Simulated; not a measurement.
Relaxation path of Ga3O2 (start arrangement: square pyramid, atoms in the order O-O-Ga-Ga-Ga). Method: PBE-D3(BJ)/def2-TZVP, unrestricted as run.

```xyz
5

O      1.3876     0.0000    -0.2787
O      0.0000     1.3876    -0.2787
Ga    -1.3876     0.0000    -0.2787
Ga     0.0000    -1.3876    -0.2787
Ga     0.0000     0.0000     1.1146
```
Charge 0, spin multiplicity 2.

Energy above the end point at the optimiser's evaluations (trial steps that it rejected included):

```csv
evaluation,kcal/mol
1,238.83
2,110.92
3,78.75
4,55.60
5,33.46
6,17.19
7,9.62
8,4.38
9,2.68
10,1.72
11,1.05
12,0.56
13,0.24
14,0.21
15,0.03
16,0.01
17,0.01
18,0.01
19,0.01
20,0.00
21,0.00
22,0.00
23,0.00
```

Distances along the way (Å):

```tsv
evaluation	Ga3–Ga4	Ga3–Ga5	Ga4–Ga5
1	1.96	1.97	1.97
5	2.90	2.84	2.87
9	3.82	3.35	3.36
14	5.67	3.61	3.62
18	5.94	3.62	3.62
23	6.01	3.62	3.62
```

Outcome: the atoms rearrange to a network that is a bent chain Ga–O–Ga–O–Ga; very flat minimum (lowest mode 15 cm⁻¹; its symmetry is not resolved) (C2v). The multiplicity was held at 2; other spin states were not compared, and one may lie lower. <S²> = 0.75.
